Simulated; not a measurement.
Results of the Gaussian-basis code of the program.

Basis-set series for C4H16N4Ti, SMILES `C[NH][Ti]([NH]C)([NH]C)[NH]C`. Total charge 0; spin multiplicity 1. The geometry is a stationary point of PBE0-D4/def2-TZVP. It is one conformer, not always the lowest.

```tsv
functional	basis	functions	energy (Eh)	HOMO (eV)	LUMO (eV)
PBE0-D4	def2-TZVPP	536	-1230.14077	-6.14	-0.34
PBE0-D4	def2-QZVPP	1029	-1230.17923	-6.17	-0.43
ωB97M-V	def2-TZVPP	536	-1230.52631	-8.47	1.30
ωB97M-V	def2-QZVPP	1029	-1230.56282	-8.49	0.65
```

(1) Give the rows for def2-SVP. (An estimate is asked.)

Answers

(1) The calculation gave: 
```json
{"functional": "PBE0-D4", "basis": "def2-SVP", "functions": "223", "energy (Eh)": "-1229.60057", "HOMO (eV)": "-5.94", "LUMO (eV)": "-0.20"}
{"functional": "ωB97M-V", "basis": "def2-SVP", "functions": "223", "energy (Eh)": "-1229.96675", "HOMO (eV)": "-8.28", "LUMO (eV)": "1.10"}
```

Positive LUMOs are unbound and depend on the basis. Scalar relativity is left out up to krypton.

Wall-clock times of runs on this molecule (25 atoms): PBE0-D4/def2-TZVPP single point, 2.2 s on one NVIDIA H100 GPU, with 4 threads; wB97M-V/def2-SVP single point, 17 s on 4 threads. The processor was AMD EPYC 7R13. The hosts and some GPUs were shared with other jobs. The program was a development build.
